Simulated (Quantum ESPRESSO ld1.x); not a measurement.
Values are calculated unless marked as measured or tabulated.
Species: Fm11+. Configuration: [Hg] 5f7 6p2 (the NIST ground configuration). Code: ld1.x of Quantum ESPRESSO 7.5. Model: scalar-relativistic Kohn-Sham, LDA (Slater exchange, VWN5 correlation), spin-polarised, spherical densities, point nucleus; open shells are filled with parallel spins first.

Normalised radial functions P(r) = r R(r), r in bohr:

```
   r/bohr * 5f up, o 6p down (the largest magnitude, 1.16, reaches the edge; | marks zero, & curves that meet)
 0.001181                             &
 0.001364                             &
 0.001576                             &
  0.00182                             &
 0.002101                             &
 0.002407                             &
  0.00278                             &
 0.003211                             *o
 0.003708                             *o
 0.004283                             *o
 0.004946                             *o
 0.005712                             *o
 0.006544                             * o
 0.007558                             * o
 0.008728                             * o
  0.01008                             *  o
  0.01164                             *  o
  0.01344                             *   o
  0.01553                             *   o
  0.01779                             *    o
  0.02054                             *    o
  0.02373                             *    o
   0.0274                             *    o
  0.03165                             *    o
  0.03655                             |*  o
  0.04221                             |* o
  0.04836                             |&
  0.05585                            o| *
  0.06449                          o  |  *
  0.07448                        o    |   *
  0.08602                      o      |    *
  0.09934                      o      |      *
   0.1147                       o     |        *
   0.1314                         o   |          *
   0.1518                             o            *
   0.1753                             |    o        *
   0.2025                             |       o      *
   0.2338                             |         o   *
     0.27                             |        o *
   0.3119                             |   o  *
   0.3573                           o |*
   0.4126                    o  *     |
   0.4766               o*            |
   0.5504         *     o             |
   0.6356    *               o        |
   0.7341  *                         o|
   0.8477  *                          |        o
   0.9713    *                        |                 o
    1.122        *                    |                       o
    1.295             *               |                        o
    1.496                  *          |                     o
    1.728                      *      |                o
    1.995                         *   |          o
    2.304                           * |     o
     2.64                            *|  o
    3.049                             *o
    3.521                             &
    4.067                             &
```

5f up: eigenvalue -184.11 eV, 1 radial node at r = 0.367 bohr, <r> = 0.902 bohr, 90 % of the charge inside 1.35 bohr. 6p down (empty): eigenvalue -178.04 eV, 4 radial nodes at r = 0.0531, 0.150, 0.341, 0.743 bohr, <r> = 1.32 bohr, 90 % of the charge inside 1.84 bohr.

Timing: the calculation behind this needed 1 s of wall time on one thread (processor not recorded).
